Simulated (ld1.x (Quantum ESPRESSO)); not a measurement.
# How hard is this Ag TM semilocal potential?

ld1.x (Quantum ESPRESSO) 7.5 input, shortened:

```
&input
   title='Ag', zed=47., rel=1, dft='PBE', iswitch=3,
   config='[Kr] 4d10 5s1 5p0'
 /
 &inputp
   pseudotype=1, tm=.true., lloc=0,
   nlcc=.true., new_core_ps=.true., rcore=1.05
 /
3
4P  2  1   6.00   0.00  1.60  1.60  0.0
4D  3  2  10.00   0.00  1.55  1.55  0.0
4S  1  0   2.00   0.00  1.50  1.50  0.0
 &test
   configts(1)='4s2 4p6 4d10 5s1 5p0'
 /
```

Occupied shells without a wave of their own: 5s. They enter only through the test configuration that unscreens the potential, and ld1.x also counts them in the model core charge.

The pseudo-atom Hamiltonian at the reference potential is diagonalised in spherical Bessel functions j_l(qr) that vanish at 20 bohr, with q² up to the cutoff. All-electron valence levels (Ry): 4p -4.3046, 5p -0.0541, 4d -0.5471, 4s -6.9861, 5s -0.3237.

**Question.** How do the lowest levels (Ry) of each channel move with the cutoff, and are there ghosts?

**Answer.**

```tsv
cutoff (Ry)	p #1	p #2	d #1	d #2	s #1	s #2	Σ f·Δε (mRy)
8	-2.4100	-0.0137	0.0576	0.1326	-6.6606	-0.3055	18278.8
15	-3.8000	-0.0395	0.0398	0.0862	-6.8869	-0.4121	9201.0
25	-4.2544	-0.0554	-0.2234	0.0636	-6.9183	-0.4395	3752.5
40	-4.3079	-0.0597	-0.4936	0.0622	-6.9837	-0.4421	596.5
50	-4.3082	-0.0598	-0.5382	0.0621	-6.9864	-0.4445	141.6
70	-4.3089	-0.0598	-0.5505	0.0621	-6.9887	-0.4453	8.6
100	-4.3090	-0.0598	-0.5507	0.0621	-6.9907	-0.4455	1.2
140	-4.3090	-0.0598	-0.5508	0.0621	-6.9907	-0.4456	0.2
400	-4.3090	-0.0598	-0.5508	0.0621	-6.9908	-0.4456	0.0
```

Result: no extra level below or beside the all-electron valence levels (p, d, s tested); the semilocal form is local in each channel, so this says nothing of the separable form that plane-wave codes build from it; 10 mRy is reached at 70 Ry and 1 mRy at 110 Ry.

The potential misses its own reference levels by up to 1.7 eV, so it is not fit for use. ld1.x takes every shell without a wave as core, so the model core holds the 5s electrons as well and exchange and correlation see them twice. This cancels in the reference configuration, but the file is broken for other ones, and its errors say nothing about a proper core correction. Its largest configuration-test error is -6444 meV.

The run behind this took 2.9 s (wall time) on one thread (processor not recorded).
